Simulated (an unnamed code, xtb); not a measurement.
One start, two levels: C2H10OSi2 (intended: SMILES O[SiH2]CC[SiH3]), every atom displaced at random, sigma 0.10 A.

```xyz
15

O      0.8857    -2.2592     2.2783
Si    -0.2913    -1.4525     0.9679
C      0.3686     0.2714     0.5463
C     -0.3541     1.1826    -0.3394
Si     0.1004     0.7596    -1.8367
H      0.7906    -1.9323     2.9071
H     -0.0817    -1.9666    -0.3477
H     -1.5181    -1.4295     1.1928
H      0.4140     0.9771     1.7717
H      1.6201     0.4696     0.4091
H     -1.3868     1.0413     0.0816
H     -0.2024     2.0909     0.0803
H      1.3729     1.0849    -2.3026
H     -0.7084    -0.5832    -2.6040
H     -1.0095     1.7459    -2.8048
```
Charge 0, spin multiplicity 1.

With GFN2-xTB in xtb the first stationary point (minimum) lies 210.5 kcal/mol below the start; the intended bonds are there; point group C1.

**Question.** What does PBE0/def2-TZVP, restricted as run in the unnamed code give from the same start?

**Answer.** The same connectivity: the first stationary point (minimum) lies 215.8 kcal/mol below the start; the intended bonds are there; point group C1.
Bonds (Å): O1–Si2 1.651, O1–H6 0.957, Si2–C3 1.876, Si2–H7 1.482, Si2–H8 1.493, C3–C4 1.535, C3–H9 1.098, C3–H10 1.096, C4–Si5 1.882, C4–H11 1.096, C4–H12 1.096, Si5–H13 1.489, Si5–H14 1.488, Si5–H15 1.488; angles (°): Si2–O1–H6 117.9, O1–Si2–C3 111.6, O1–Si2–H7 104.9, O1–Si2–H8 110.9, C3–Si2–H7 112.0, C3–Si2–H8 108.1, H7–Si2–H8 109.4, Si2–C3–C4 115.6, Si2–C3–H9 106.5, Si2–C3–H10 108.2, C4–C3–H9 109.7, C4–C3–H10 110.8, H9–C3–H10 105.5, C3–C4–Si5 115.9 (the first ones only). PBE0: Another start of this set ends 0.49 kcal/mol lower at this level (same bonds; that end against this one: another conformation, C–Si–O–H torsions 171° against 68°; C1). Bonds are judged by distance (1.2 times the sum of covalent radii, 1.32 for bridging hydrogen, 1.5 where pieces are held stiffly; atoms across a flat four-ring of two O, N, S or halogen bridges, and doubly bridged s-block atoms, are not joined).
